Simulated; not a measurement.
C2H5BO can be A, `OC1BC1`, or B, `BC(=C)O`.

Calculated with an electronic-structure code (gas phase, PBE0-D4/def2-TZVP geometries, no zero-point term in ΔE). CCSD(T)/CBS adds triple-zeta CCSD(T) − MP2 to the extrapolated MP2 energy (def2 sets, frozen cores). Functionals use def2-TZVPP. B3LYP here is the variant with VWN-RPA as its local correlation; programs differ in this. One conformer a species, not always the lowest.

Task: Which isomer does CCSD(T)/CBS put lower? Give the gap. (Best estimate.)

Result: The calculation gave: B, by 96.0 kJ/mol.

Task: Give E(B) − E(A) in kJ/mol with B3LYP-D4, HF/def2-TZVPP, CCSD(T)/def2-TZVPP, ωB97M-V, CCSD/def2-TZVPP, PBE-D4, CCSD(T)/def2-SVP. (Best estimate.)

Result: The calculation gave: B3LYP-D4 -102.4, HF/def2-TZVPP -107.4, CCSD(T)/def2-TZVPP -98.7, ωB97M-V -85.6, CCSD/def2-TZVPP -94.9, PBE-D4 -87.2, CCSD(T)/def2-SVP -97.9. None reverses the order clearly.

Task: Does the order hold for the free energy at 298.15 K (harmonic terms from PBE0-D4)? (An estimate is asked.)

Result: Computed: Yes: G(B) − G(A) = -97.2 kJ/mol, for one conformer each.

Largest T1 diagnostic: 0.013.

From PBE to PBE0 (25 % exact exchange), in def2-TZVPP and without D4, E(B) − E(A) moves by +7.0 kJ/mol. Leaving LDA and LC-ωPBE aside and taking each functional with its dispersion term where it has one, the values, not all of them listed here, spread over 30.4 kJ/mol, from BLYP-D4 to PBE0-D4. LDA lies +14.0 kJ/mol from PBE without D4.

Wall-clock times of runs on species here (9 atoms): BLYP-D4/def2-TZVPP single point (2 runs), 2.4 to 13 s each; PBE0-D4/def2-TZVPP single point (2 runs), 2.7 to 15 s each; wB97M-V/def2-TZVPP single point (2 runs), 10 to 36 s each; PBE0-D4/def2-TZVP vibrational analysis (2 runs), 1.7 to 6.5 min each. They ran on 2 threads of Arm Neoverse V1 or Intel Xeon at 2.5 GHz. The hosts were shared with other jobs. The program was a development build.
